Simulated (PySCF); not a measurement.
**Mössbauer contact densities of Ta(NH)Me3 ([CH3][Ta]([CH3])([CH3])=[NH], C3H10NTa)**

Cartesian coordinates in Å; atom numbers follow the order of the lines, from 1:
```xyz
15

Ta    0.001   -0.001    0.276
N     0.000   -0.001    2.038
H     0.002   -0.003    3.051
C     2.068   -0.030   -0.349
H     2.123   -0.135   -1.451
H     2.643   -0.855    0.102
H     2.581    0.910   -0.076
C    -1.023    1.796   -0.351
H    -0.936    1.913   -1.449
H    -0.633    2.713    0.122
H    -2.099    1.737   -0.105
C    -1.049   -1.783   -0.348
H    -2.063   -1.853    0.082
H    -0.505   -2.695   -0.046
H    -1.144   -1.792   -1.451
```

Calculated values (PySCF 2.14 with density-fitted X2C routines): densities at the nuclei, PBE0/pcSseg-1 (x2c-TZVPall-2c with s functions decontracted on Ta), spin–orbit X2C-1e with SNSO screening, no solvent, Gaussian nuclear model, structure from PBE0-D3(BJ)/def2-SVP.

The absolute density hangs on the tight functions of the basis by several per cent; differences between compounds at one level are what counts.

Question: Mössbauer isomer shifts follow the change of the electron density at the nucleus. How does it differ from a standard at the same level?

Answer: Ta1: +17.9 bohr⁻³ against TaCl6-, on a total of 1213408 (Mulliken charge +0.69; without picture change the total would be 2.72 times as large).

Time and hardware: the PySCF run behind this (15 atoms in its input) took 4 min of wall time on one thread of Intel Xeon 6975P-C, with a peak memory of 1.7 GiB. The host was shared with other jobs.
